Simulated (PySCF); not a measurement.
## Electron correlation in Np⁶³⁺ (neptunium, charge +63)

Starting occupation: [Ar] 3d10 4s2. Computed with PySCF 2.14 in an even-tempered Gaussian basis (15 s from 12 bohr⁻², ratio 2.8; 14 p from 15 bohr⁻², ratio 2.8; 8 d from 27 bohr⁻², ratio 2.8; 4 f from 60 bohr⁻², ratio 3), with X2C-1e with screened-nucleus spin-orbit coupling, Gaussian nucleus. Frozen: [Ne]; 20 electrons correlated; the 76 highest virtual spinors left out.

MP2 pair energies summed by pair of shells (mhartree):

```csv
pair,energy,share (%)
3d3/2-3d5/2,-189.28,21.9
3d5/2-3d5/2,-133.81,15.5
3d5/2-3p3/2,-67.91,7.9
4s1/2-4s1/2,-60.39,7.0
3d3/2-3d3/2,-58.00,6.7
3d5/2-4s1/2,-56.26,6.5
3d3/2-3p3/2,-46.57,5.4
3d3/2-4s1/2,-36.09,4.2
3d5/2-3p1/2,-32.79,3.8
3p1/2-3p3/2,-28.22,3.3
3p3/2-3p3/2,-26.78,3.1
3d5/2-3s1/2,-24.61,2.8
3d3/2-3p1/2,-21.74,2.5
3p3/2-4s1/2,-21.50,2.5
3d3/2-3s1/2,-17.01,2.0
3p3/2-3s1/2,-13.44,1.6
3p1/2-3s1/2,-7.77,0.9
3p1/2-4s1/2,-7.64,0.9
3p1/2-3p1/2,-6.88,0.8
3s1/2-3s1/2,-4.02,0.5
3s1/2-4s1/2,-3.98,0.5
```

Total MP2 correlation energy: -864.65 mhartree.

MP2 falls well short for the outer s pair, which is nearly degenerate with np².

At this charge the one-electron X2C treatment keeps the bare 1/r₁₂, with no two-electron picture change or Breit term. The effect here is smaller than on the frozen 1s shell.
